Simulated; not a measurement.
Reactions of `C[Si](C)(O)Cl`.

Calculated with an electronic-structure code (gas phase, PBE0-D4/def2-TZVP geometries, no zero-point term in ΔE). CCSD(T)/CBS is the MP2 limit (def2-TZVPP, def2-QZVPP) plus CCSD(T) − MP2 in def2-TZVPP, frozen cores. This one scheme is used for every species. Functionals use def2-TZVPP. B3LYP here is the variant with VWN-RPA as its local correlation; programs differ in this. Triplets are unrestricted, without spin–orbit coupling. For Br outer-core shells are correlated without core-valence functions, which leaves a few kJ/mol of doubt a bond. Scalar relativity is left out up to krypton. One conformer a species, not always the lowest.

```json
{"reaction": "`C[Si](C)(O)Cl` → `C[Si]Cl` + CH₃OH", "B3LYP-D4 (kcal/mol)": "94.5", "CCSD/CBS(def2) (kcal/mol)": "97.6"}
{"reaction": "`C[Si](C)(O)Cl` + HCl → `C[Si](C)(Cl)Cl` + H₂O", "B3LYP-D4 (kcal/mol)": "0.6", "CCSD/CBS(def2) (kcal/mol)": "0.1"}
{"reaction": "`C[Si](C)(O)Cl` → `[CH2]` (triplet) + `C[SiH](O)Cl`", "B3LYP-D4 (kcal/mol)": "115.4", "CCSD/CBS(def2) (kcal/mol)": "114.3"}
{"reaction": "`C[Si](C)(O)Cl` + SiH₄ → `C[Si](C)([SiH3])Cl` + H₂O", "B3LYP-D4 (kcal/mol)": "27.2", "CCSD/CBS(def2) (kcal/mol)": "27.3"}
{"reaction": "`C[Si](C)(O)Cl` + PH₃ → `C[Si](C)(O)P` + HCl", "B3LYP-D4 (kcal/mol)": "24.7", "CCSD/CBS(def2) (kcal/mol)": "24.9"}
{"reaction": "`C[Si](C)(O)Cl` + CH₄ → `C[Si](C)(C)O` + HCl", "B3LYP-D4 (kcal/mol)": "30.1", "CCSD/CBS(def2) (kcal/mol)": "29.4"}
{"reaction": "`C[Si](C)(O)Cl` + HBr → `C[Si](O)(Cl)Br` + CH₄", "B3LYP-D4 (kcal/mol)": "-24.2", "CCSD/CBS(def2) (kcal/mol)": "-24.1"}
{"reaction": "`C[Si](C)(O)Cl` + CH₄ → `C[Si](C)(C)Cl` + H₂O", "B3LYP-D4 (kcal/mol)": "27.0", "CCSD/CBS(def2) (kcal/mol)": "25.7"}
{"reaction": "`C[Si](C)(O)Cl` + SiH₄ → `C[Si](C)(O)[SiH3]` + HCl", "B3LYP-D4 (kcal/mol)": "30.7", "CCSD/CBS(def2) (kcal/mol)": "31.5"}
{"reaction": "`C[Si](C)(O)Cl` + NH₃ → `C[Si](C)(N)O` + HCl", "B3LYP-D4 (kcal/mol)": "13.2", "CCSD/CBS(def2) (kcal/mol)": "12.9"}
```

(1) Give the CCSD(T)/CBS values in the same order. (Estimate.)

Largest T1 diagnostic: 0.013, for PH₃.

Answers

(1) The calculation gave: 97.9, -0.3, 117.1, 26.5, 24.2, 29.4, -24.3, 25.3, 31.0, 13.1 kcal/mol.

Wall-clock times of runs on species here (2 to 15 atoms): PBE0-D4/def2-TZVPP single point (20 runs), 0.2 to 9 s each on 2 to 4 threads, plus one NVIDIA H100 GPU for 3 of the runs; CCSD(T)/def2-QZVPP single point (9 runs), 0.95 to 87 s each on 2 threads; PBE0-D4/def2-TZVP relaxation (20 runs), 0.65 to 66 s each on 2 to 4 threads, plus one NVIDIA H100 GPU for 4 of the runs; PBE0-D4/def2-TZVP vibrational analysis (17 runs), 0.8 s to 5.1 min each on 2 to 4 threads, plus one NVIDIA H100 GPU for one of the runs. They ran on various AMD EPYC and Arm Neoverse processors (where recorded). Some hosts and some GPUs were shared, and the program was a development build.
